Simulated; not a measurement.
The oxygen ion O4+, configuration [He] 2s2. Calculated with a radial shooting solver on a logarithmic mesh with Libxc functionals: scalar-relativistic Kohn-Sham, BLYP, spin-polarised, spherical densities, finite nucleus; Fermi nuclear charge, rms radius 2.6991 fm.

Local quantities along the radius. ELF = 1/(1 + alpha^2) is the electron localisation function; alpha = (tau - tau_W)/tau_unif compares the Pauli kinetic energy density with that of the uniform gas (summed over spins); 4 pi r^2 rho is in e/bohr; -r V(r) is the screened charge that the Kohn-Sham potential of spin up presents (atomic units). tau is taken from the large components.

r (bohr)	ELF	alpha	4 pi r^2 rho	-r V(r)
0.01249	1.000	9.042e-06	0.5229	7.890
0.01525	1.000	0.00001401	0.7456	7.857
0.01863	1.000	0.00002200	1.053	7.815
0.02275	1.000	0.00003513	1.469	7.764
0.02757	1.000	0.00005606	1.995	7.705
0.03367	1.000	0.00009324	2.697	7.631
0.04113	1.000	0.0001593	3.569	7.541
0.04983	1.000	0.0002747	4.555	7.439
0.06086	1.000	0.0005034	5.694	7.314
0.07434	1.000	0.0009677	6.848	7.169
0.09007	1.000	0.001914	7.821	7.012
0.11	1.000	0.004175	8.494	6.832
0.1344	1.000	0.009943	8.606	6.637
0.1641	0.999	0.02638	8.012	6.432
0.1989	0.994	0.07612	6.796	6.226
0.2429	0.934	0.2652	5.096	6.006
0.2967	0.482	1.036	3.392	5.782
0.3595	0.079	3.406	2.200	5.576
0.4391	0.034	5.334	1.694	5.351
0.5363	0.159	2.300	1.854	5.166
0.6498	0.788	0.5184	2.247	5.092
0.7936	0.991	0.09379	2.409	4.938
0.9694	1.000	0.01652	2.063	4.773
1.184	1.000	0.002757	1.358	4.621
1.435	1.000	0.0004424	0.6863	4.500
1.752	1.000	0.00005449	0.2415	4.437
2.14	1.000	5.105e-06	0.05710	4.469
2.593	1.000	3.844e-07	0.008992	4.357
3.167	1.000	1.772e-08	0.0007218	4.166

On this mesh the ELF has minima near r = 0.44 bohr, which separate the shells.

The calculation behind this took 0.13 s of wall time on one thread of Arm Neoverse N1. The host was shared with other jobs, which can slow a run.
